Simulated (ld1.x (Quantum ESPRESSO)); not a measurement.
Logarithmic derivatives: tellurium (Te), PAW

```json
{
  "Element": "Te (Z = 52)",
  "Generator": "ld1.x (Quantum ESPRESSO) 7.5",
  "Type": "PAW",
  "Functional": "LDA (PZ)",
  "Relativity": "fully relativistic",
  "Frozen core": "[Ar] 3d10",
  "Valence charge": "24",
  "Reference configuration": "4s2 4p6 4d10 5s2 5p4",
  "Partial waves": "4s (bound): rcut 1.05, rcutus 1.30 bohr; 5s (bound): rcut 1.05, rcutus 1.30 bohr; 4p (bound): rcut 1.10, rcutus 1.25 bohr; 5p (bound): rcut 1.10, rcutus 1.25 bohr; 4d (bound): rcut 0.95, rcutus 1.25 bohr; 4d channel at -2.55 Ry: rcut 0.95, rcutus 1.25 bohr",
  "Local potential": "all-electron potential smoothed inside 1.05 bohr (lloc = -2)",
  "Core correction": "a·sin(br)/r model core, default radius (core density twice the valence density)",
  "Augmentation charge": "BESSEL, radius 0.75 bohr"
}
```

Open shells are filled in proportion to 2j + 1 (rel_dist='average').

The phase is arctan(r·u′/u) with u = r·R(r), unwrapped; energies in Ry, scanned from -14 to 5 Ry. A pole is an energy at which the radial function vanishes at the test radius. The pseudo phase is shifted by a multiple of π to meet the all-electron one at the reference energy, and phase errors are pseudo minus all-electron; the curves can meet again beyond the range given. Levels narrower than the energy grid can be missing from the lists of poles.

| channel | radius (bohr) | reference energy (Ry) | poles, all-electron | poles, pseudo | unbroken range about the reference energy with phases within 0.05 rad | phase error 1 Ry above the reference energy (rad) |
| --- | --- | --- | --- | --- | --- | --- |
| s | 1.41 | -1.13 | -11.37 | -11.37 | the whole range | -0.001 |
| p1/2 | 1.41 | -0.49 | -7.96 | -7.97 | below 2.6 | -0.001 |
| p3/2 | 1.41 | -0.43 | -7.06 | -7.07 | -8.4 to 4.9 | +0.000 |
| d3/2 | 1.41 | -3.13 | -1.24 | -1.24 | the whole range | -0.000 |
| d5/2 | 1.41 | -3.02 | -1.06 | -1.06 | the whole range | -0.000 |

The ghost test of this file was not conclusive.

Phases in the p3/2 channel:

```tsv
E (Ry)	all-electron	pseudo
-14.00	1.314	1.318
-13.04	1.289	1.293
-12.08	1.251	1.257
-11.12	1.186	1.193
-10.16	1.035	1.048
-9.20	0.352	0.396
-8.24	-1.224	-1.224
-7.28	-1.539	-1.540
-6.32	-1.644	-1.644
-5.36	-1.702	-1.702
-4.40	-1.745	-1.745
-3.44	-1.782	-1.782
-2.48	-1.819	-1.819
-1.52	-1.860	-1.860
-0.56	-1.909	-1.909
0.40	-1.972	-1.972
1.36	-2.059	-2.059
2.32	-2.191	-2.188
3.28	-2.405	-2.396
4.24	-2.775	-2.746
```

Timing: the run behind this took 1.5 s of wall time on one thread (processor not recorded).
